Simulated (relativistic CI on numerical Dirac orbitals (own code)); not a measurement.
One change at a time: Cn⁸⁺

Base calculation: Dirac-Coulomb-Breit CI, separate exchange-only KLI orbitals for each configuration, model QED, unscaled Slater integrals.

Configurations in the expansion (outside the closed core [Xe] 4f14 5d10): 5f¹⁴6s²6p⁶6d⁴, 5f¹⁴6s²6p⁶6d³7s, 5f¹⁴6s²6p⁶6d³6f, 5f¹⁴6s²6p⁶6d³7p, 5f¹⁴6s²6p⁶6d²7s7p, 5f¹⁴6s²6p⁵6d⁵, 5f¹⁴6s²6p⁶6d²6f7s, 5f¹⁴6s²6p⁶6d³6g, 5f¹⁴6s²6p⁶6d³7d, 5f¹⁴6s²6p⁶6d³8s, 5f¹⁴6s²6p⁶6d³8p, 5f¹⁴6s²6p⁶6d³5g, 5f¹⁴6s²6p⁶6d³7f, 5f¹⁴6s²6p⁶6d²5g7p, 5f¹³6s²6p⁶6d⁵, 5f¹⁴6s²6p⁶6d³9s, 5f¹⁴6s²6p⁵6d⁴7s, 5f¹⁴6s6p⁶6d⁵, 5f¹⁴6s²6p⁶6d²6g7p, 5f¹⁴6s²6p⁶6d²5g6f, 5f¹⁴6s²6p⁵6d⁴8s, 5f¹⁴6s²6p⁶6d²7s², 5f¹⁴6s²6p⁶6d6f7s², 5f¹⁴6s²6p⁶6d7s²7p, 5f¹⁴6s²6p⁶6d6g7s², 5f¹⁴6s²6p⁶6d7s²7d, 5f¹⁴6s²6p⁶6d²6f², 5f¹⁴6s²6p⁶6d6f²7s, 5f¹⁴6s²6p⁶6d6f³, 5f¹⁴6s²6p⁶6d6f²7p, 5f¹⁴6s²6p⁶6d6f²6g, 5f¹⁴6s²6p⁶6d6f²7d, 5f¹⁴6s²6p⁶6d²7p², 5f¹⁴6s²6p⁶6d7s7p², 5f¹⁴6s²6p⁶6d6f7p², 5f¹⁴6s²6p⁶6d7p³, 5f¹⁴6s²6p⁶6d6g7p², 5f¹⁴6s²6p⁶6d7p²7d, 5f¹⁴6s²6p⁶6d²5g7s, 5f¹⁴6s²6p⁶6d5g7s², 5f¹⁴6s²6p⁶6d5g6f7s, 5f¹⁴6s²6p⁶6d5g7s7p, 5f¹⁴6s²6p⁶6d5g6g7s, 5f¹⁴6s²6p⁶6d5g7s7d. Double excitations out of closed p, d and f shells are left out; levels of such configurations are missing from the list, as are those of other unlisted configurations, and high levels can miss mixing partners. These lack a partner that the ground configuration has and come out too high: 5f¹⁴6s²6p⁶6d³8s, 5f¹⁴6s²6p⁶6d³8p, 5f¹⁴6s²6p⁶6d³5g, 5f¹⁴6s²6p⁶6d³7f, 5f¹⁴6s²6p⁶6d³9s.

Variants: (1) Breit term removed; (2) configuration mixing switched off. Shifts of the energy above 5f¹⁴6s²6p⁶6d⁴ ³P0, in cm⁻¹, for the lowest level and the first level of each name with at least 55 % of one term (blank where a level changes its place among those of its configuration and J or its character, or is not in the variant):

```tsv
Level	Base	Δ(1)	Δ(2)
5f¹⁴6s²6p⁶6d⁴ ³P0	0.0	0.0	0.0
5f¹⁴6s²6p⁶6d⁴ ⁵D1	25730.7	+609.6	-960.1
5f¹⁴6s²6p⁶6d⁴ ⁵D2	37817.8	+746.3	-628.5
5f¹⁴6s²6p⁶6d⁴ ⁵D0	61246.9	+1220.2	-484.4
5f¹⁴6s²6p⁶6d⁴ ³H5	72468.4	+1278.8	-983.3
5f¹⁴6s²6p⁶6d⁴ ³G4	79984.9	+1308.3	+89.9
5f¹⁴6s²6p⁶6d⁴ ³D1	106448.2	+1779.2	+1710.3
5f¹⁴6s²6p⁶6d⁴ ³G5	108691.4	+1911.9	+31.3
5f¹⁴6s²6p⁶6d³7s ⁵F1	119997.9	+16.4	-3434.5
5f¹⁴6s²6p⁶6d⁴ ¹S0	132205.4	+1750.9	+3353.3
5f¹⁴6s²6p⁶6d⁴ ¹D2	134882.7	+1965.8	+5059.7
5f¹⁴6s²6p⁶6d³7s ⁵F3	147405.0	+574.4	-3276.8
5f¹⁴6s²6p⁶6d³7s ⁵P1	156272.4	+519.3	-2702.5
5f¹⁴6s²6p⁶6d³7s ⁵F4	157618.3	+676.5	-3349.6
```

At this charge configurations can still be misplaced by up to about 7 % of their energy. Terms inside the open d or f shell come out 10 to 20 % too wide with unscaled integrals. Levels and lines within the n = 5 or 6 shells can be off by up to 10 % or somewhat more, and those that change n by about 2 %, since core polarisation is missing.

Ionisation energy from the two ground configurations alone: base 118.704 eV; Breit term removed 118.791 eV.

LS names give the leading component of a level, which can be under half, so a name can repeat, a term be missing and a line seem to break the LS rules.

Timing: 3 timed runs behind this needed 11 to 14 s of wall time each, on one thread of Intel Xeon 6975P-C (Granite Rapids). The hosts were shared, so the times are rough.
